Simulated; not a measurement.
```yaml
crystal:
  periodic: [false, false, false]
  atoms:
    - {symbol: C, position_ang: [6.944549, -1.189880, 0.310734]}
    - {symbol: C, position_ang: [5.504880, -1.086311, -0.146261]}
    - {symbol: O, position_ang: [4.664887, -1.951303, 0.018821]}
    - {symbol: S, position_ang: [5.147895, 0.476533, -0.981702]}
    - {symbol: C, position_ang: [3.370577, 0.218139, -1.317125]}
    - {symbol: C, position_ang: [2.475738, 0.497445, -0.110445]}
    - {symbol: C, position_ang: [0.991675, 0.296686, -0.428891]}
    - {symbol: C, position_ang: [0.102540, 0.526231, 0.800487]}
    - {symbol: N, position_ang: [-1.310825, 0.360652, 0.537085]}
    - {symbol: C, position_ang: [-2.010195, -0.840402, 0.601723]}
    - {symbol: C, position_ang: [-1.553363, -2.119352, 0.963996]}
    - {symbol: C, position_ang: [-2.483188, -3.168298, 0.958242]}
    - {symbol: C, position_ang: [-3.832995, -2.955777, 0.597599]}
    - {symbol: C, position_ang: [-4.282385, -1.681079, 0.230377]}
    - {symbol: C, position_ang: [-3.371517, -0.609236, 0.226423]}
    - {symbol: C, position_ang: [-3.477012, 0.800072, -0.093701]}
    - {symbol: C, position_ang: [-4.530052, 1.628852, -0.520996]}
    - {symbol: C, position_ang: [-4.278219, 2.987336, -0.751288]}
    - {symbol: C, position_ang: [-2.984681, 3.523187, -0.560270]}
    - {symbol: C, position_ang: [-1.916389, 2.721475, -0.134944]}
    - {symbol: C, position_ang: [-2.174753, 1.360220, 0.101941]}
    - {symbol: H, position_ang: [7.105548, -2.178778, 0.777633]}
    - {symbol: H, position_ang: [7.175221, -0.388320, 1.041459]}
    - {symbol: H, position_ang: [7.633427, -1.059793, -0.548174]}
    - {symbol: H, position_ang: [3.260514, -0.833151, -1.653193]}
    - {symbol: H, position_ang: [3.131449, 0.884596, -2.171115]}
    - {symbol: H, position_ang: [2.652633, 1.534295, 0.251092]}
    - {symbol: H, position_ang: [2.775868, -0.183258, 0.714391]}
    - {symbol: H, position_ang: [0.819412, -0.733288, -0.809697]}
    - {symbol: H, position_ang: [0.672561, 0.986891, -1.240361]}
    - {symbol: H, position_ang: [0.262440, 1.548438, 1.203929]}
    - {symbol: H, position_ang: [0.389627, -0.173031, 1.614111]}
    - {symbol: H, position_ang: [-0.503921, -2.300891, 1.238729]}
    - {symbol: H, position_ang: [-2.151147, -4.179880, 1.237789]}
    - {symbol: H, position_ang: [-4.534743, -3.803175, 0.603492]}
    - {symbol: H, position_ang: [-5.333441, -1.517670, -0.053250]}
    - {symbol: H, position_ang: [-5.537744, 1.212428, -0.672678]}
    - {symbol: H, position_ang: [-5.093005, 3.646232, -1.086727]}
    - {symbol: Xx, position_ang: [-2.808966, 4.592817, -0.751899]}
    - {symbol: H, position_ang: [-0.912898, 3.150380, 0.002662]}
basis:
  gaussian: {orbitals: aug-cc-pVDZ, fitting: {mean_field: def2-universal-jkfit}, nuclear_model: gaussian}
hamiltonian: {xc: {name: B3LYP5}}
scf: {omitted_lower_state_checks: [starts]}
```

```sh
$ dft run in.yaml --threads 2 --pin off --events-out ev --progress --plain --max-ram 20480MiB --backend cuda --devices 0, --max-vram 18GiB
```

Output, abridged:

```
Error: YAML parse error: error: line 42 column 16: `Xx` is not an element symbol (H … Og, case-exact)
40 |     - {symbol: H, position_ang: [-5.537744, 1.212428, -0.672678]}
41 |     - {symbol: H, position_ang: [-5.093005, 3.646232, -1.086727]}
42 |     - {symbol: Xx, position_ang: [-2.808966, 4.592817, -0.751899]}
43 |     - {symbol: H, position_ang: [-0.912898, 3.150380, 0.002662]}
44 | basis:
```

In this input an element symbol is wrong. The input was rejected before any iteration.

Time and hardware: the calculation behind this (40 atoms in its input) lasted 0.05 s of wall time on one NVIDIA H100 GPU, with 2 threads of AMD EPYC 7R13. The host and GPU were shared with other jobs. The program was a development build.
